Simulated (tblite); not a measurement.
CN, charge +1, singlet, geometry from GFN2-xTB (a state made from the parent by changing its charge); GFN1-xTB in tblite.

Input for tblite:
```
$ tblite run mol.xyz --method gfn1 --charge 1 --spin 0 --grad --json tblite.json --no-restart

# file mol.xyz
2

C     -0.00000000    -0.00000000    -0.59337256
N      0.00000000     0.00000000     0.50860505
```

What the program printed (banner, timings and long lists left out):

```
xTB calculator
 | screened Coulomb repulsion
 | Coulomb electrostatics
 |  * isotropic Klopman-Ohno-Mataga-Nishimoto electrostatics
 |  * onsite third-order electrostatics
 | DFT-D3(BJ) dispersion correction

halogen bonding energy    0.0000000000000E+00 Eh
repulsion energy          1.3355400228616E-01 Eh
dispersion energy        -1.9623922745707E-04 Eh
number of electrons       8.0000000000000E+00 e
integral cutoff           1.7350510997663E+01 bohr

------------------------------------------------------------
  cycle        total energy    energy error   density error
------------------------------------------------------------
      1     -4.299753588240  -4.4331114E+00   7.1240805E-01
      2     -4.062373420461   2.3738017E-01   1.0517770E+00
      3     -4.482208489282  -4.1983507E-01   2.1917844E-01
      4     -4.485303231209  -3.0947419E-03   7.2530469E-02
      5     -4.487632044295  -2.3288131E-03   4.9897532E-03
      6     -4.487632153288  -1.0899215E-07   2.1891962E-04
      7     -4.487632152144   1.1436736E-09   1.5609725E-04
      8     -4.487632154188  -2.0443043E-09   4.5354422E-06
------------------------------------------------------------

electronic energy        -4.6209899172470E+00 Eh
total energy             -4.4876321541883E+00 Eh

Post processing:
 | Mayer-Wiberg bond orders

[Info] Tight-binding results written to 'tblite.txt'
[Info] JSON dump of results written to 'tblite.json'
```
